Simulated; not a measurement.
## Reading a saddle point

A first-order saddle point of Si$_{2}$H$_{6}$ClOF$_{3}$, singlet, PBE0-D4/def2-TZVP, with one imaginary mode of 877i cm⁻¹:

Si1  (-0.619, 1.078, -0.295)
Si2  (0.412, -1.006, -1.185)
F3  (-0.543, 2.426, -1.126)
F4  (-1.864, 0.437, -1.122)
F5  (-1.366, 1.235, 1.120)
H6  (0.914, -0.020, 1.835)
Cl7  (1.396, 1.558, 0.614)
H8  (0.035, -0.703, 0.657)
O9  (0.292, -0.805, 1.840)
H10  (1.725, -1.530, -0.730)
H11  (-0.517, -2.093, -1.568)
H12  (0.643, -0.085, -2.333)
H13  (-0.508, -0.491, 2.293)
(Å)

Basis: def2-TZVPP and def2-QZVPP; cores frozen in the correlated methods. Extrapolation: Hartree–Fock as exp(−7.88 √X), correlation as X^−2.97.

Which contacts change along the imaginary mode, and what lies on either side? (A judgement: the text doesn't fix the answer.)

Computed: The step is Si₂H₃F₃ ([F][Si]([F])([F])[SiH3]) + HCl + H₂O → SiClF₃ ([F][Si]([F])([F])[Cl]) + SiH₄ + H₂O, with the molecules in contact on both sides. Shortening one way: Si1–Cl7, Si2–H8, H6–O9; lengthening the same way: Si1–Si2, H6–Cl7, H8–O9.
```csv
pair,one side (Å),saddle (Å),other side (Å)
Si1–Cl7,3.61,2.26,2.01
Si2–H8,5.62,1.90,1.49
H6–O9,1.67,1.00,0.96
Si1–Si2,2.33,2.49,4.48
H6–Cl7,1.33,2.05,3.47
H8–O9,0.96,1.22,2.96
```

Which side is lower, and how far does the saddle lie above each? (Judge from chemistry; the value comes from the calculation.)

The calculation gives: The side with Si1–Cl7, Si2–H8, H6–O9 short is lower by 0.812 eV; the saddle lies 2.730 eV above it and 1.918 eV above the other (CCSD(T) at an estimated basis limit (MP2 extrapolated from triple and quadruple zeta, plus CCSD(T) − MP2 in triple zeta); electronic energies).

T1 diagnostic: at most 0.013.

Labels in which every atom is bracketed show which atoms are joined, not bond orders.

For scale, one of the runs: CCSD(T)/def2-TZVPP, 334 basis functions, launched by `dft run in.yaml --threads 2 --pin off --events-out ev --progress --plain --max-ram 32768MiB --backend cuda --devices 0, --max-vram 18GiB`. The run took 33 s on 2 CPU threads of an AMD EPYC 7R13 and a share of one NVIDIA H100 (shared host), with 0.8 GiB of host memory at its peak.
